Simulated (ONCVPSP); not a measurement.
# Ac: excitation energies, all-electron against ONCV

* Element: Ac
* Generator: ONCVPSP 4.0.1
* Type: optimised norm-conserving Vanderbilt (ONCV)
* Functional: LDA (Perdew-Zunger)
* Relativity: fully relativistic
* Frozen core: [Xe] 4f14 5d10
* Valence charge: 11
* Reference configuration: 6s2 6p6 6d1 7s1.5 7p0.5
* Partial waves: 6s+7s: rc 2.35 bohr, ncon 3, nbas 7, qcut 4.3 1/bohr, 2 projectors; 6p+7p: rc 2.70 bohr, ncon 4, nbas 7, qcut 4.6 1/bohr, 2 projectors; 6d: rc 2.85 bohr, ncon 5, nbas 9, qcut 3.1 1/bohr, 2 projectors, debl 1.8 Ha; f scattering state at 0.04 Ha: rc 2.85 bohr, ncon 3, nbas 8, qcut 4.3 1/bohr, 2 projectors, debl 1.9 Ha
* Local potential: polynomial inside 2.10 bohr (lpopt 5, dvloc0 0 Ha)
* Core correction: Teter function, fcfact 3, rcfact 1.3

Open shells are filled in proportion to 2j + 1.

In the f channel the program set the typed energies aside and used -0.016, 1.884 Ha (j = l + 1/2; the other j can differ).

Energies are relative to the spin-unpolarised reference configuration 6s2 6p6 6d1 7s1.5 7p0.5; without spin polarisation the order of configurations can differ from experiment.

```csv
valence configuration,charge,ΔE all-electron (eV),error AE − PS (meV)
6s2 6p6 6d1 7s2 7p0,0,-1.410,-0.1
6s2 6p6 6d1 7s1 7p0,+1,5.045,-0.3
6s2 6p6 6d1 7s0 7p0,+2,16.558,-3.7
6s1 6p6 6d1 7s2 7p0,+1,44.127,-130
```

Levels in the configuration 6s1 6p6 6d1 7s2 7p0:

| level | all-electron (eV) | pseudo (eV) |
| --- | --- | --- |
| 6s j=1/2 | -50.758 | -51.036 |
| 6p j=3/2 | -27.672 | -27.736 |
| 6p j=1/2 | -34.993 | -35.153 |
| 6d j=5/2 | -9.302 | -9.251 |
| 6d j=3/2 | -9.893 | -9.846 |
| 7s j=1/2 | -10.091 | -10.115 |

Note: no bound ghost flagged; GHOST(+) flagged for s at 70.7 eV.

Cost: the ONCVPSP run behind this needed 9.9 s of wall time on one thread (processor not recorded).
